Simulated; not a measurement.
Problem. All-electron atom: Db+ in [Rn] 5f14 7s2 6f2 (not the ground configuration). Method: Dirac Kohn-Sham, BLYP, spin-unpolarised, spherical densities, point nucleus; open shells are shared between the two j in proportion to 2j + 1; computed with a radial shooting solver on a logarithmic mesh with Libxc functionals. Some entries of the table are withheld. Estimate them.

orbital      occ.  eigenvalue (eV)  <r^2> (bohr^2)  r(max) (bohr)
1s1/2           2        -161847.7       0.0001742       0.006165
2s1/2           2        -31904.94        0.002509        0.03895
2p1/2           2        -30857.68        0.001671        0.02651
2p3/2           4        -23262.49        0.002825        0.03734
3s1/2           2        -8393.938         0.01643         0.1112
3p1/2           2        -7925.226         0.01456         0.1021
3p3/2           4        -6115.273         0.02056         0.1232
3d3/2           4        -5427.827         0.01516        0.09369
3d5/2           6        -5095.951         0.01671        0.09903
4s1/2           2        -2315.758         0.07442         0.2464
4p1/2           2        -2098.207         0.07311         0.2416
4p3/2           4        -1596.209         0.09806         0.2810
4d3/2           4        -1268.696         0.09434            (1)
4d5/2           6        -1182.819          0.1017            (2)
4f5/2           6        -751.4152         0.08963            (3)
4f7/2           8        -726.8918         0.09293            (4)
5s1/2           2        -570.6584          0.2968         0.4964
5p1/2           2        -478.7344          0.3136         0.5048
5p3/2           4        -342.9075          0.4207         0.5815
5d3/2           4        -212.4166             (5)         0.6089
5d5/2           6        -192.7182             (6)         0.6320
6s1/2           2        -104.3262           1.366          1.021
6p1/2           2         -75.1770           1.641          1.094
6p3/2           4         -51.7557           2.378          1.301
5f5/2           6         -45.4124          0.9264         0.7161
5f7/2           8         -42.0590          0.9814         0.7312
6d3/2           0         -20.7481           4.461          1.651
7s1/2           2         -20.5083           7.743          2.386
6d5/2           0         -19.0005           4.959          1.740
7p1/2           0         -14.0401           10.68          2.755
7p3/2           0         -10.7879           15.08          3.292
6f5/2    0.857143          -2.9837           41.13          4.916
6f7/2     1.14286          -2.9558           42.05          4.993

Solution. 
(1) 4d3/2 r(max) (bohr): 0.2672
(2) 4d5/2 r(max) (bohr): 0.2777
(3) 4f5/2 r(max) (bohr): 0.2295
(4) 4f7/2 r(max) (bohr): 0.2340
(5) 5d3/2 <r^2> (bohr^2): 0.4945
(6) 5d5/2 <r^2> (bohr^2): 0.5363

The calculation behind this took 0.28 s (wall time) on one thread (processor not recorded).
